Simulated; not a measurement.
## Molecular dynamics of ClH₃Sn

input.yaml

```yaml
crystal:
  periodic: [false, false, false]
  atoms:
    - { symbol: Sn, position_ang: [0.02343, -0.039944, 0.0167] }
    - { symbol: H, position_ang: [-0.022642, 0.039492, 1.738209] }
    - { symbol: H, position_ang: [1.631276, 0.039501, -0.60021] }
    - { symbol: Cl, position_ang: [-1.096685, 1.900327, -0.775452] }
    - { symbol: H, position_ang: [-0.849179, -1.392576, -0.600547] }
basis:
  gaussian: { orbitals: def2-SVP }
hamiltonian:
  xc: pbe
  dispersion: d4
md:
  timestep: 1.0
  n_steps: 166
  ensemble: nve
  temperature: 3000.0
  initial_velocities: maxwell_boltzmann
  seed: 91784
  masses: [{ species: H, mass: 2.014 }]
```

Launched with:

```bash
$ dft run input.yaml --threads 1 --pin off --max-ram 2048MiB --backend cpu --events-out ev --progress --plain --runs-dir out
```

It starts from a relaxed structure.

Output, in part (step lines, the closing report, with atoms numbered from 0):

```
md step     0: t =     0.00 fs  T =  3000.0 K  F+E_penalty+E_count = -18393.91415716 eV  E_kin = 1.163340 eV  conserved = -18392.75081716 eV  (21 SCF iters)
[... lines left out ...]
Total energy: -18392.99517957 eV, -675.9301056293 hartree
Atom 0 at     0.030951    -0.093620     0.019397 Å, force    -0.954005     0.606833     0.036132 eV/Å
Atom 1 at    -0.334026     0.278862     1.738966 Å, force     0.515880    -0.337257    -0.689896 eV/Å
Atom 2 at     1.342196     0.524728    -0.937498 Å, force     0.244490    -0.516882     0.432095 eV/Å
Atom 3 at    -1.115134     2.070478    -0.784987 Å, force     0.097918    -1.378453     0.243371 eV/Å
Atom 4 at    -0.367290    -1.948319    -0.255139 Å, force     0.095718     1.625760    -0.021702 eV/Å
Dipole moment:     0.355308    -0.593056     0.213254 e Å
```

The steps, from the saved trajectory:

```tsv
time (fs)	T (K)	potential energy less start (eV)	conserved less start (meV/atom)
0.0	3000	0.000	0.00
5.0	2107	0.349	0.65
10.0	1353	0.642	0.64
15.0	1057	0.755	0.37
20.0	318	1.044	0.80
25.0	892	0.819	0.33
30.0	1510	0.580	0.49
35.0	1747	0.489	0.57
40.0	2186	0.318	0.48
45.0	2279	0.281	0.30
50.0	1820	0.461	0.64
55.0	1516	0.578	0.46
60.0	1010	0.775	0.66
65.0	1069	0.752	0.58
70.0	1165	0.713	0.34
75.0	929	0.807	0.75
80.0	1221	0.692	0.35
85.0	1074	0.750	0.63
90.0	1350	0.643	0.67
95.0	2043	0.373	0.43
100.0	2306	0.272	0.58
105.0	2408	0.231	0.27
110.0	1779	0.476	0.46
115.0	863	0.832	0.68
120.0	555	0.951	0.60
125.0	642	0.918	0.66
130.0	1554	0.562	0.30
135.0	2255	0.291	0.37
140.0	2195	0.315	0.54
145.0	2137	0.337	0.53
150.0	1927	0.418	0.38
155.0	1265	0.676	0.54
160.0	936	0.803	0.54
165.0	704	0.893	0.57
```

The run went to its last step. The conserved energy stayed within 1.1 meV per atom of its start (net change 0.65 meV per atom), so the integration is sound. Over the second half the temperature averaged 0.51 of the 3000 K drawn at the start: a run that starts near a minimum puts about half its kinetic energy into the potential. A run of 0.17 ps of so small a system gives no equilibrium averages.

The same pairs are bonded in the first frame and the last. Pairs count as bonded within 1.25 times the sum of covalent radii (0.12 Å more for H–H).

Last frame:

```xyz
5
Properties=species:S:1:pos:R:3
Sn 0.031 -0.094 0.019
H -0.334 0.279 1.739
H 1.342 0.525 -0.938
Cl -1.115 2.071 -0.785
H -0.367 -1.948 -0.255
```

Run time: 2.8 min on 1 thread of Arm Neoverse V2, with other jobs on the host, peak memory 0.095 GiB.
